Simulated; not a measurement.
The same group exchange along the group O, S, Se.

Calculated with an electronic-structure code (gas phase, PBE0-D4/def2-TZVP geometries, no zero-point term in ΔE). CCSD(T)/CBS adds triple-zeta CCSD(T) − MP2 to the extrapolated MP2 energy (def2 sets, frozen cores). This one scheme is used for every species. Functionals use def2-TZVPP. For Se outer-core shells are correlated without core-valence functions, which leaves a few kJ/mol of doubt a bond. Scalar relativity is left out up to krypton. Each species was taken in one conformer, which may not be the lowest.

```json
{"reaction": "`CCOC` + `CCCl` → `CCC(C)Cl` + CH₃OH", "CCSD/CBS(def2) (kJ/mol)": "-39", "B97M-V (kJ/mol)": "-33", "PBE-D4 (kJ/mol)": "-33", "CCSD(T)/CBS(def2) (kJ/mol)": "-41"}
{"reaction": "`CCSC` + `CCCl` → `CCC(C)Cl` + CH₃SH", "CCSD/CBS(def2) (kJ/mol)": "-14", "B97M-V (kJ/mol)": "-14", "PBE-D4 (kJ/mol)": "-8", "CCSD(T)/CBS(def2) (kJ/mol)": "-14"}
{"reaction": "`CC[Se]C` + `CCCl` → `CCC(C)Cl` + `C[SeH]`", "CCSD/CBS(def2) (kJ/mol)": "-11", "B97M-V (kJ/mol)": "-15", "PBE-D4 (kJ/mol)": "-9", "CCSD(T)/CBS(def2) (kJ/mol)": "-11"}
```

Largest T1 diagnostic: 0.010, for `CCOC`.

Wall-clock times of runs on species here (6 to 14 atoms): PBE-D4/def2-TZVPP single point (8 runs), 0.4 to 6 s each; PBE0-D4/def2-TZVP vibrational analysis (8 runs), 7.5 s to 5.2 min each. They ran on 2 to 4 threads of various Arm Neoverse and Intel Xeon processors (where recorded). Some hosts were shared, and the program was a development build.
